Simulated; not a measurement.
Effect of the nuclear size on neutral francium, [Rn] 7s1. All-electron calculation, Dirac Kohn-Sham, PBE, spin-unpolarised, spherical densities, finite nucleus; Fermi nuclear charge, rms radius 5.6951 fm. Program: a radial shooting solver on a logarithmic mesh with Libxc functionals. The rms radius is varied about that value; shifts are against it.

rms radius (fm)	total energy shift (eV)	density at nucleus (e/bohr^3)	1s1/2 shift (meV)	2s1/2 shift (meV)	5p1/2 shift (meV)	6s1/2 shift (meV)	6p1/2 shift (meV)	7s1/2 shift (meV)	7p1/2 (empty) shift (meV)
4.6301	-76.6	4.53e+06	-30100	-4810	0.327	-10.1	1.10	-0.468	0.361
5.1541	-39.9	4.295e+06	-15700	-2510	0.166	-5.26	0.574	-0.244	0.188
5.6951	0	4.087e+06	0.000	0.000	0.000	0.000	0.000	0.000	0.000
5.9343	18.3	4.004e+06	7190	1150	-0.073	2.41	-0.263	0.112	-0.086
6.9708	102	3.695e+06	40000	6390	-0.387	13.4	-1.46	0.621	-0.479

Slopes of the eigenvalues against <r^2> in GHz/fm^2, as finite differences over the two radii next to the reference (eigenvalue slopes, not the field-shift constants of lines): 1s1/2 639000, 2s1/2 102000, 5p1/2 -6.70, 6s1/2 214, 6p1/2 -23.4, 7s1/2 9.93, 7p1/2 (empty) -7.66.

Timing: 5 timed runs behind this took 0.21 to 0.27 s of wall time each (median 0.23 s), on one thread (processor not recorded).
